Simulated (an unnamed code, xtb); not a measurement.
## A geometry optimisation of CHF2Sn with r2SCAN-D4/def2-SVP

The starting geometry of this gas-phase doublet has its atoms placed at random.

```xyz
5

C    -0.5954    0.9384    0.2636
F     0.6128    0.9720   -0.8035
F     0.7117    1.5313    0.3608
Sn    0.9496   -1.0632   -0.6967
H    -0.3598   -0.1150   -0.6832
```

Question: One run relaxed it with r2SCAN-D4/def2-SVP. What is a likely outcome?

Answer: It loosens into CHF2 + Sn, which stay close as a complex. Contacts that open: F2–F3 (1.30 → 2.20 Å), F2–Sn4 (2.07 → 2.56 Å), Sn4–H5 (1.62 → 2.90 Å). Contacts that close: C1–F2 (1.61 → 1.37 Å), C1–H5 (1.44 → 1.11 Å).

The energy falls by 14.62 eV over 16 steps:

| step | E − E(last) (eV) |
| --- | --- |
| 1 | 14.621 |
| 3 | 3.251 |
| 4 | 2.023 |
| 6 | 0.301 |
| 8 | 0.061 |
| 9 | 0.044 |
| 11 | 0.018 |
| 13 | 0.004 |
| 14 | 0.001 |
| 16 | 0.000 |

Final geometry (Å):

```tsv
atom	x (Å)	y (Å)	z (Å)
C	-0.2622	1.0659	-0.1584
F	0.6225	0.9951	-1.1991
F	0.3444	1.5362	0.9108
Sn	1.4106	-1.4385	-1.0962
H	-0.7965	0.1047	-0.0161
```

From the same start GFN2-xTB ends elsewhere, differing in C1–Sn4 (2.21 against 3.15 Å here), C1–H5 (2.78 against 1.11 Å here), Sn4–H5 (1.79 against 2.90 Å here).

From so rough a start the end depends on the optimiser's path, so another program may land elsewhere. The end wasn't checked by frequencies. Open shells are spin-unrestricted. Atoms past krypton carry core potentials, without spin–orbit terms. Run with the unnamed code, 5.4 min on 1 thread of AMD EPYC (Zen 3) (shared host).
